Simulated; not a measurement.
Reactions of FH₇OSi₃ (`O[SiH](F)[SiH2][SiH3]`).

Isolated molecules relaxed with PBE0-D4/def2-TZVP; ΔE leaves out vibrations. CCSD(T)/CBS adds triple-zeta CCSD(T) − MP2 to the extrapolated MP2 energy (def2 sets, frozen cores). This one scheme is used for every species. Functionals use def2-TZVPP. Open shells (•) are unrestricted, without spin–orbit coupling. For As, Ge outer-core shells are correlated without core-valence functions, which leaves a few kJ/mol of doubt a bond. Scalar relativity is left out up to krypton. One conformer a species, not always the lowest.

```
                                                                          reaction  CCSD(T)/CBS(def2) (kJ/mol)
                         `O[SiH](F)[SiH2][SiH3]` + NH₃ → `N[SiH2][SiH](O)F` + SiH₄                         -28
                               `O[SiH](F)[SiH2][SiH3]` → `O[Si]F` + `[SiH3][SiH3]`                         131
           `O[SiH](F)[SiH2][SiH3]` + `[AsH3]` → `[SiH3][AsH2]` + `O[SiH](F)[SiH3]`                           ?
                              `O[SiH](F)[SiH2][SiH3]` → `O[SiH2][SiH3]` + `F[SiH]`                         235
                            `O[SiH](F)[SiH2][SiH3]` → `O[SiH]F`• + `[SiH2][SiH3]`•                         333
                      `O[SiH](F)[SiH2][SiH3]` + CH₃OH → `CO[SiH2][SiH](O)F` + SiH₄                           ?
                     `O[SiH](F)[SiH2][SiH3]` + H–F → `O[SiH](F)F` + `[SiH3][SiH3]`                        -168
                         `O[SiH](F)[SiH2][SiH3]` + H–F → `O[SiH](F)[SiH2]F` + SiH₄                        -106
`O[SiH](F)[SiH2][SiH3]` + `[OH][Ge][Cl]` → `[SiH3][O][Ge][Cl]` + `O[SiH](F)[SiH3]`                           ?
  `O[SiH](F)[SiH2][SiH3]` + `Cl[SiH2]Cl` → `O[SiH](F)[SiH](Cl)Cl` + `[SiH3][SiH3]`                           7
```

Task: Fill in the missing values. (Best estimate.)

Result: the program gave: `O[SiH](F)[SiH2][SiH3]` + `[AsH3]` → `[SiH3][AsH2]` + `O[SiH](F)[SiH3]`: -22.3 kJ/mol; `O[SiH](F)[SiH2][SiH3]` + CH₃OH → `CO[SiH2][SiH](O)F` + SiH₄: -72.6 kJ/mol; `O[SiH](F)[SiH2][SiH3]` + `[OH][Ge][Cl]` → `[SiH3][O][Ge][Cl]` + `O[SiH](F)[SiH3]`: -88.5 kJ/mol.

Largest T1 diagnostic: 0.015, for `[SiH2][SiH3]`•.

Wall times of runs on species here (2 to 13 atoms): PBE0-D4/def2-TZVPP single point (22 runs), 0.15 to 4.8 s each on 2 to 4 threads, plus one NVIDIA H100 GPU for one of the runs; CCSD(T)/def2-TZVPP single point (22 runs), 0.25 s to 4.3 min each on 2 to 4 threads, plus one NVIDIA H100 GPU for 2 of the runs; PBE0-D4/def2-TZVP relaxation (22 runs), 0.76 s to 7.6 min each on 2 to 4 threads, plus one NVIDIA H100 GPU for one of the runs; PBE0-D4/def2-TZVP vibrational analysis (19 runs), 1.2 s to 5 min each on 2 to 4 threads. They ran on various AMD EPYC, Arm Neoverse and Intel Xeon processors (where recorded). Some hosts and some GPUs were shared with other jobs. The program was a development build.
